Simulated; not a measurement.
`N/C=C/[SiH2]S` + HI → `N/C=C\[SiH2]I` + H₂S  (ligand exchange at the Si–S bond)

Gas-phase electronic energies from the program, PBE0-D4/def2-TZVP geometries. CCSD(T)/CBS adds triple-zeta CCSD(T) − MP2 to the extrapolated MP2 energy (def2 sets, frozen cores). This one scheme is used for every species. Double bonds are as drawn, so ΔE can hold a change between cis and trans. Functionals use def2-TZVPP. B3LYP here is the variant with VWN-RPA as its local correlation; programs differ in this. def2 core potentials past Kr. For I outer-core shells are correlated without core-valence functions, which leaves a few kJ/mol of doubt a bond. Each species was taken in one conformer, which may not be the lowest.

```csv
level,ΔE (kJ/mol)
ωB97X-V,-28.9
B3LYP,-25.7
SCS-MP2/def2-TZVPP,-29.7
CCSD(T)/def2-TZVPP,-27.5
```

(1) What does CCSD(T)/CBS give? (Estimate.)

Largest T1 diagnostic among the species: 0.012.

Results:

(1) The program gave: -33.5 kJ/mol. The listed levels differ from it by 4.6, 7.8, 3.8, 6.0 kJ/mol.

The D4 term adds −5.9 kJ/mol with B3LYP and −3.2 kJ/mol with PBE0; it sums over pairs of atoms, weighted by their polarisabilities, and B3LYP, whose exchange is more repulsive, gets the larger term.

CCSD(T)/CBS has its own doubt, a few kJ/mol and more with outer-core shells, so smaller differences from it don't rank the levels.

Wall times of runs on species here (2 to 12 atoms): PBE0-D4/def2-TZVPP single point (4 runs), 0.25 to 4.7 s each; CCSD(T)/def2-TZVPP single point (4 runs), 0.3 s to 7.1 min each. They ran on 2 to 4 threads of Arm Neoverse V1 or Arm Neoverse V2 (where recorded). Some hosts were shared, so the times are rough. The program was a development build.
